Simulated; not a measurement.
**Energy profile**

The step: CH₃AlCl₂ ([CH3][Al]([Cl])[Cl]) + HBr → AlBrCl₂ ([Cl][Al]([Cl])[Br]) + CH₄; bonds formed: C2–H5; dative contacts that become bonds: Al1–Br6; bonds broken: Al1–C2, H5–Br6 (atoms numbered as in the saddle structure below).

```xyz
9
angstrom
Al -0.7084 0.0329 -0.7198
C 0.3898 -0.4530 0.8884
Cl -0.5836 -1.3224 -2.3063
Cl -2.5280 0.9663 -0.2870
H 0.9321 0.8394 -0.0527
Br 1.0004 1.9068 -1.1975
H 0.4104 0.2212 1.7473
H 1.3696 -0.9143 0.7475
H -0.2823 -1.2770 1.1800
```

Electronic energies by CCSD(T) at an estimated basis limit (MP2 extrapolated from triple and quadruple zeta, plus CCSD(T) − MP2 in triple zeta), on PBE0-D4/def2-TZVP structures; CH4AlBrCl2, closed shell; no counterpoise correction. Computed with an electronic-structure code (basis: def2-TZVPP and def2-QZVPP); correlated methods freeze the cores. Filled d shells of the heavier atoms are correlated. The def2 sets are not built for correlating such inner shells, so the correlated values are less sure here. Extrapolation: Hartree–Fock as exp(−7.88 √X), correlation as X^−2.97.

Question: Give the profile in kJ/mol, counted from the separated reactants. (Judge from chemistry; the value comes from the calculation.)

Answer: The calculation gives:
```csv
point,kJ/mol
"separated: CH3AlCl2 (linked as [CH3][Al]([Cl])[Cl]; Al1, C2, Cl3, Cl4, H7, H8, H9; singlet) + HBr (H5, Br6; singlet)",0.0
start structure,-33.1
saddle,17.9
end structure,-164.3
"separated: AlBrCl2 (linked as [Cl][Al]([Cl])[Br]; Al1, Cl3, Cl4, Br6; singlet) + CH4 (C2, H5, H7, H8, H9; singlet)",-152.2
```

T1 diagnostic: at most 0.009. The end structure is not quite a true minimum (one mode of 32i cm⁻¹).

For scale, one of the runs: CCSD(T)/def2-TZVPP, 261 basis functions, launched by `dft run in.yaml --threads 8 --pin off --events-out ev --progress --plain --max-ram 19148MiB`. Time: 2.4 min of wall clock on 8 CPU threads of an Arm Neoverse V1; the host was shared. Peak host memory: 5.8 GiB.
